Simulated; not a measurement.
C3H9AlO2 (`C[CH2][Al]([OH])[O]C`). Charge 0, multiplicity 1.

```
atom   x (Å)   y (Å)   z (Å)
  C1   0.938  -0.462  -1.655
  C2   0.880   0.924  -1.012
 Al3  -0.129   1.094   0.646
  O4  -0.199   2.622   1.378
  O5  -0.946  -0.161   1.421
  C6  -1.210  -1.521   1.282
  H7   1.522  -0.459  -2.580
  H8  -0.059  -0.834  -1.908
  H9   1.394  -1.200  -0.990
 H10   1.894   1.291  -0.811
 H11   0.463   1.653  -1.718
 H12  -0.677   2.773   2.191
 H13  -0.842  -2.071   2.156
 H14  -2.289  -1.693   1.211
 H15  -0.741  -1.955   0.390
```

Task: What are the harmonic wavenumbers in cm⁻¹ at PBE0-D4/def2-TZVP (finite differences of forces, unscaled)? (An estimate is asked.)

Result: Computed: 42, 62, 98, 104, 129, 183, 212, 268, 319, 370, 535, 606, 631, 756, 878, 934, 969, 1042, 1185, 1193, 1229, 1246, 1254, 1409, 1440, 1485, 1493, 1494, 1504, 1504, 3004, 3029, 3036, 3063, 3065, 3070, 3097, 3109, 3958.

Task: Is this a minimum?

Result: Yes, all 39 modes are real.

Task: Give the ideal-gas thermochemistry at 298.15 K and 1 bar (rigid rotor, harmonic oscillator; point group Cs, symmetry number 1).

Result: Zero-point energy 317.0 kJ/mol; H(298) − E = 345.4 kJ/mol; entropy 410.1 J/(mol·K), of which translation 166.8, rotation 117.3, vibration 126.0; G(298) − E = 223.1 kJ/mol. Modes under 100 cm⁻¹ are hindered rotations or soft bends, so the harmonic entropy is rough.

Task: Rotational constants (cm⁻¹)?

Result: 0.08748, 0.08176, 0.04327.

Wall-clock times of runs on this molecule (15 atoms): PBE0-D4/def2-TZVP relaxation, 36 s; PBE0-D4/def2-TZVP vibrational analysis, 2.3 min. They ran on one NVIDIA H100 GPU, with 2 threads of AMD EPYC 7R13. The hosts and some GPUs were shared with other jobs. The program was a development build.
